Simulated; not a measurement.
Geometry (Å), basis def2-TZVP:
```xyz
2

Hg     0.00000     0.00000    -0.73352
Br     0.00000     0.00000     1.67663
```

Output of a run of the program:

```
WARN dft: RAYON_NUM_THREADS=1 ignored (pool sized by the plan → 1); use --threads N
Functional definition: SVWN5
integrals: 0.03 GiB planned
766 factors; their error is unknown
mean field: 0.21 GiB planned
mean field evaluation 1: about -74100.4164 eV, gradient 6.1e1 eV
mean field evaluation 2: about -73943.6738 eV, gradient 1.9e2 eV
mean field evaluation 4: about -74111.4188 eV, gradient 1.2e1 eV
mean field evaluation 8: about -74111.8497 eV, gradient 5.0e-2 eV
mean field evaluation 16: about -74111.8207 eV, gradient 1.2e-5 eV
mean field -74111.82073200 eV, -2723.5591771046 hartree, gradient 1.1e-5 eV, S^2 0.000000; 3 other end points of the search recorded, 0 dependent functions left out
the calculation of the forces begins
reference -74111.82076508 eV, -2723.5591783205 hartree; 27, 27 occupied and 64, 64 virtual orbitals, 766 factors
relax step   1: F+E_penalty+E_count = -74111.82073200 eV  Δ(F+E_penalty+E_count) = +0.000e0 eV  max|allowed force component| = 7.908e-1 eV/Å  Δτ_max = 0.0000 Å  (81 SCF iters, accepted)
these checks for a lower state are left out or cut short: starts, cluster_reference, orbital_swaps, neighbouring_geometries, increment
integrals: 0.03 GiB planned
766 factors; their error is unknown
mean field: 0.21 GiB planned
mean field evaluation 32: about -74111.8442 eV, gradient 8.0e0 eV
mean field -74111.84367177 eV, -2723.5600201255 hartree, gradient 1.2e-5 eV, S^2 0.000000; 0 other end points of the search recorded, 0 dependent functions left out
the calculation of the forces begins
reference -74111.84370470 eV, -2723.5600213358 hartree; 27, 27 occupied and 64, 64 virtual orbitals, 766 factors
relax step   2: F+E_penalty+E_count = -74111.84367177 eV  Δ(F+E_penalty+E_count) = -2.294e-2 eV  max|allowed force component| = 3.659e-1 eV/Å  Δτ_max = 0.0450 Å  (31 SCF iters, accepted)
these checks for a lower state are left out or cut short: starts, cluster_reference, orbital_swaps, neighbouring_geometries, increment
integrals: 0.03 GiB planned
766 factors; their error is unknown
mean field: 0.21 GiB planned
mean field -74111.84806958 eV, -2723.5601817421 hartree, gradient 2.1e-5 eV, S^2 0.000000; 0 other end points of the search recorded, 0 dependent functions left out
the calculation of the forces begins
reference -74111.84810256 eV, -2723.5601829541 hartree; 27, 27 occupied and 64, 64 virtual orbitals, 766 factors
relax step   3: F+E_penalty+E_count = -74111.84806958 eV  Δ(F+E_penalty+E_count) = -4.398e-3 eV  max|allowed force component| = 1.815e-3 eV/Å  Δτ_max = 0.0122 Å  (29 SCF iters, accepted)
integrals: 0.03 GiB planned
766 factors; their error is unknown
mean field: 0.21 GiB planned
mean field evaluation 64: about -74111.8481 eV, gradient 1.5e-5 eV
mean field -74111.84806958 eV, -2723.5601817421 hartree, gradient 2.1e-5 eV, S^2 0.000000; 4 other end points of the search recorded, 0 dependent functions left out
the calculation of the forces begins
reference -74111.84810256 eV, -2723.5601829541 hartree; 27, 27 occupied and 64, 64 virtual orbitals, 766 factors
Total energy: -74111.84810256 eV, -2723.5601829541 hartree
Atom 0 at     0.000000     0.000000    -0.700672 Å, force     0.000000     0.000000    -0.001815 eV/Å
Atom 1 at    -0.000000    -0.000000     1.643775 Å, force     0.000000    -0.000000     0.001815 eV/Å
Dipole moment:     0.000000    -0.000000    -0.438712 e Å
```

Problem. Write an input that produces this run.

Solution. Several could match; the one computed here: 
Input:
```yaml
crystal:
  periodic: [false, false, false]
  atoms:
    - {symbol: Hg, position_ang: [-0.00000000, -0.00000000, -0.73352435]}
    - {symbol: Br, position_ang: [0.00000000, 0.00000000, 1.67662709]}
basis:
  gaussian:
    orbitals: def2-TZVP
hamiltonian:
  xc: {name: SVWN5}
total_charge: 1
relax: {f_tol: 0.003, max_steps: 100}
```
